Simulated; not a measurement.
Results of a calculation; reference values are marked as such.
Problem. Coulomb parameter of the 5f shell of neutral einsteinium in the model configuration [Rn] 5f10 6d1 7s2, as a second difference U = [E(n + 0.25) + E(n - 0.25) - 2 E(n)] / (0.25)^2 with all orbitals relaxed. "Bare": the charge of the atom changes with n. "Screened": the 6d shell takes up the change at fixed total charge, which measures U(5f,5f) + U(6d,6d) - 2 U(5f,6d). Level of theory: Dirac Kohn-Sham, PBE, spin-unpolarised, spherical densities, finite nucleus; open shells are shared between the two j in proportion to 2j + 1; Fermi nuclear charge, rms radius 5.85 fm (estimated from 0.836 A^(1/3) + 0.57 fm) (a radial shooting solver on a logarithmic mesh with Libxc functionals). Estimate both.

Solution. U(bare) = 10.810 eV, U(screened by 6d) = 3.342 eV, against the Slater integral F0(5f,5f) = 22.029 eV with frozen orbitals. The step up makes a negative ion, whose loosely bound charge lowers the bare value.

Time and hardware: 5 timed runs behind this took 0.29 to 0.34 s of wall time each (median 0.29 s), on one thread of Arm Neoverse N1. The hosts were shared, so the times are rough.
